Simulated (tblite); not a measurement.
Species: C₇H₁₀B₂.
Structure used (GFN2-xTB), in Å, numbered top down from 1:
```xyz
19
C7H10B2 angstrom
B      2.8554   -1.3378    0.0853
C      2.4107    0.0089   -0.5738
B      1.3714    0.6516    0.4282
C     -0.1594    0.4365    0.2781
C     -0.7080   -0.5721   -0.5243
C     -2.0736   -0.7524   -0.6312
C     -2.9408    0.0860    0.0510
C     -2.4295    1.0969    0.8484
C     -1.0621    1.2601    0.9644
H      3.7119   -1.3509    0.8826
H      2.3202   -2.3414   -0.1922
H      1.9640   -0.1462   -1.5543
H      3.2614    0.6826   -0.6693
H      1.7660    1.3119    1.3144
H     -0.0454   -1.2341   -1.0620
H     -2.4678   -1.5443   -1.2523
H     -4.0094   -0.0481   -0.0380
H     -3.1009    1.7536    1.3834
H     -0.6740    2.0484    1.5941
```

Computed with GFN2-xTB (tblite): harmonic, unscaled wavenumbers at the GFN2-xTB geometry, gas phase. Against measured fundamentals such values can be off by several per cent, at times by over 20. Modes of hydrogen on boron can be 10 to 20 % off. One conformer, not necessarily the lowest.

Harmonic wavenumbers (cm⁻¹): 38.8, 66.4, 145.6, 178.2, 190.6, 227.8, 357.6, 367.2, 422.5, 518.9, 588.8, 656.4, 693.0, 727.3, 746.2, 757.0, 816.9, 877.2, 900.7, 908.9, 931.2, 934.6, 967.0, 979.3, 1001.2, 1049.7, 1075.2, 1087.7, 1111.9, 1127.2, 1183.0, 1205.8, 1208.0, 1235.4, 1285.1, 1311.8, 1418.7, 1463.3, 1481.2, 1567.6, 1593.5, 2612.0, 2628.3, 2656.6, 2990.3, 3000.4, 3064.1, 3067.7, 3075.1, 3083.1, 3089.6.

A = 4070, B = 981.1, C = 832.7 MHz; mass 116.097 u (most abundant isotopes); point group C1, symmetry number 1.

**Question.** Zero-point energy?

**Answer.** ½Σν̃ = 32336 cm⁻¹ = 386.82 kJ/mol.

**Question.** Give the ideal-gas entropy at 273.15 K and 1 bar in the rigid-rotor, harmonic-oscillator model (classical rotation).

**Answer.** Translation 166.33, rotation 120.08, vibration 99.34: S = 385.7 J/(mol K).

**Question.** And Cp and H(273.15 K) − H(0)?

**Answer.** Cp = 143.90 J/(mol K), of which vibrations give 110.64 (their classical limit is 51 R = 424.0); H(273.15 K) − H(0) = 23.47 kJ/mol without the zero-point energy, 14.39 from vibrations.

**Question.** What must be added to the electronic energy to get the Gibbs energy at 273.15 K and 1 bar?

**Answer.** ZPE + [H(273.15 K) − H(0)] − T·S = 386.82 + 23.47 − 105.37 = 304.92 kJ/mol.

**Question.** Blend soft modes into free rotors: weight 1/[1 + (100 cm⁻¹/ν̃)⁴] for the oscillator and the rest for a rotor with moment μB/(μ + B), μ = h/(8π²ν), B = 10⁻⁴⁴ kg m². What vibrational entropy results?

**Answer.** 90.24 J/(mol K) in place of 99.34, which changes −T·S at 273.15 K by +2.49 kJ/mol.

**Question.** Which modes carry the vibrational entropy at 273.15 K?

**Answer.** 38.8 cm⁻¹: 21.53; 66.4 cm⁻¹: 17.09; 145.6 cm⁻¹: 10.72; 178.2 cm⁻¹: 9.14; 190.6 cm⁻¹: 8.62; 227.8 cm⁻¹: 7.28 J/(mol K); the other 45 give 24.95 together.

Hindered rotation and anharmonicity are outside this model. Other conformers, if any are populated, would add a mixing term that is left out. The structure is chiral; the term R ln 2 for an equal mix with its mirror image is left out.

Time: 0.53 s of wall time. Hardware: one thread of an Arm Neoverse V2, no GPU (shared host). This covers the Hessian and the dipole derivatives.
